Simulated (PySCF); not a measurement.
19F chemical shifts

- structure optimised with GFN2-xTB
- shieldings: GIAO PBE0/pcSseg-1
- run in PySCF
- a single conformation, no solvent, relativity neglected, one averaged value for each set of equivalent atoms

Shieldings were converted by a linear fit to measured shifts: 19F (scatter 6.0 ppm rms, 7.0 ppm with the 5 outliers that the fit left out vs CFCl3, solution or neat liquid, with a term for F on sp3 carbon). A few per cent of atoms miss by over 2 rms, more outside the fitted compound classes.

Question: Give the 19F shifts of `C=C(CC(F)F)[C@H](F)C#N`, `CPc1ccc(F)cc1`.

Answer: 
```json
{"compound": "[CH2:1]=[C:2]([CH2:3][CH:4]([F:5])[F:6])[C@H:7]([F:8])[C:9]#[N:10]", "environment": "F5: fluorine of a CF2 group", "δ (ppm)": "-104.9"}
{"compound": "[CH2:1]=[C:2]([CH2:3][CH:4]([F:5])[F:6])[C@H:7]([F:8])[C:9]#[N:10]", "environment": "F6: fluorine of a CF2 group", "δ (ppm)": "-117.7"}
{"compound": "[CH2:1]=[C:2]([CH2:3][CH:4]([F:5])[F:6])[C@H:7]([F:8])[C:9]#[N:10]", "environment": "F8: fluorine on an sp3 carbon", "δ (ppm)": "-196.6"}
{"compound": "CPc1ccc(F)cc1", "environment": "aryl fluorine", "δ (ppm)": "-113.9"}
```

Question: Order these by 19F shift, lowest first.
A. COC(=O)c1pcpc(F)p1
B. CCc1cccc(F)p1
C. C/C(=C/C#N)CC(F)(F)F
D. FC(F)OC1SCCCS1
E. CPc1ccc(F)cc1
F. CC1=CC=C(F)[P@@H]1=S

Answer: F (-124.3 ppm, vinylic fluorine), E (-113.9 ppm, aryl fluorine), D (-93.3 ppm, fluorine of a CF2 group), B (-78.9 ppm, aryl fluorine), C (-62.6 ppm, fluorine of a CF3 group), A (-46.1 ppm, aryl fluorine).

Timing: 8 timed runs behind this (PBE0/pcSseg-1 NMR shielding; inputs of 14 to 18 atoms) took 25 s to 1.9 min of wall time each (median 44 s), on one thread of various Arm Neoverse and Intel Xeon processors (where recorded). Some hosts were shared with other jobs, which can slow a run.
